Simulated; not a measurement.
Calculated with an electronic-structure code (gas phase, PBE0-D4/def2-TZVP geometries, no zero-point term in ΔE). CCSD(T)/CBS adds triple-zeta CCSD(T) − MP2 to the extrapolated MP2 energy (def2 sets, frozen cores). DFT in def2-TZVPP. Each species was taken in one conformer, which may not be the lowest. Close contacts that the SMILES don't draw, and that count in the energies: Cl···Al 2.53 Å in `[AlH2][SiH2][SiH2]Cl`; Al···F 2.14 Å in `FC[BH][AlH2]`.

Consider the redistribution: `[AlH2][SiH2][SiH2]Cl` + `NBCF` → `N[SiH2][SiH2]Cl` + `FC[BH][AlH2]`.

`[AlH2][SiH2][SiH2]Cl`:

```xyz
10

Al    1.398   -0.083    1.193
Si   -0.806    0.880    0.607
Si   -0.734   -0.421   -1.331
Cl    1.232   -1.266   -1.039
H     2.686    0.811    0.951
H     1.402   -1.326    2.178
H    -0.919    2.304    0.186
H    -2.036    0.508    1.360
H    -1.599   -1.622   -1.437
H    -0.625    0.213   -2.668
```

`NBCF`:

```xyz
9

N     0.524    1.274   -0.319
B    -0.467    0.309   -0.331
C    -0.208   -1.075    0.369
F     1.064   -1.150    0.945
H     0.432    2.179   -0.744
H     1.410    1.109    0.130
H    -1.515    0.522   -0.870
H    -0.942   -1.263    1.162
H    -0.299   -1.905   -0.343
```

`N[SiH2][SiH2]Cl`:

Z-matrix (Å, degrees):
```
Si
Si 1 2.342
N 1 1.718 2 105.7
H 1 1.495 2 108.2 3 -125.3
H 1 1.488 2 110.9 3 117.7
Cl 2 2.076 1 106.4 3 45.5
H 2 1.485 1 113.6 3 163.4
H 2 1.485 1 113.3 3 -71.8
H 3 1.008 1 118.9 2 -45.8
H 3 1.007 1 120.6 2 170.4
```

`FC[BH][AlH2]`:

Z-matrix (Å, degrees):
```
C
B 1 1.552
F 1 1.475 2 105.5
H 1 1.094 2 115.9 3 115.3
H 1 1.094 2 115.9 3 -115.2
Al 2 2.127 1 91.9 3 0.0
H 2 1.193 1 120.1 3 -180.0
H 6 1.592 2 119.8 1 93.2
H 6 1.592 2 119.9 1 -93.3
```

| level | ΔE (kJ/mol) |
| --- | --- |
| ωB97M-V | 157.6 |
| HF/def2-QZVPP | 134.5 |

(1) What does CCSD(T)/CBS give? (Best estimate.)

Largest T1 diagnostic among the species: 0.013.

## Answers

(1) The program gave: +156.5 kJ/mol. The listed levels differ from it by 1.1, -22.0 kJ/mol.

At CCSD(T), def2-SVP lies +25.6 kJ/mol from the extrapolated value and def2-TZVPP +4.2 kJ/mol. Leaving LDA and LC-ωPBE aside and taking each functional with its dispersion term where it has one, the values, not all of them listed here, spread over 19.8 kJ/mol, from CAM-B3LYP-D4 to PBE-D4. LDA lies +13.3 kJ/mol from PBE without D4. In def2-TZVPP, CCSD(T) changes the Hartree–Fock value by +24.2 kJ/mol (the triples alone add +4.3 kJ/mol) and MP2 changes it by +24.4 kJ/mol.

CCSD(T)/CBS has its own doubt, a few kJ/mol and more with outer-core shells, so smaller differences from it don't rank the levels.

Wall-clock times of runs on species here (9 to 10 atoms): CCSD(T)/def2-SVP single point (4 runs), 2.4 to 4.1 s each; LC-wPBE/def2-TZVPP single point (4 runs), 2.4 to 4.3 s each; CAM-B3LYP-D4/def2-TZVPP single point (4 runs), 2.8 to 6.5 s each; wB97M-V/def2-TZVPP single point (4 runs), 8.5 to 20 s each; PBE0-D4/def2-TZVP relaxation (4 runs), 20 to 47 s each; CCSD(T)/def2-TZVPP single point (4 runs), 45 s to 7.2 min each. They ran on 2 threads of various AMD EPYC and Arm Neoverse processors. The hosts were shared with other jobs. The program was a development build.
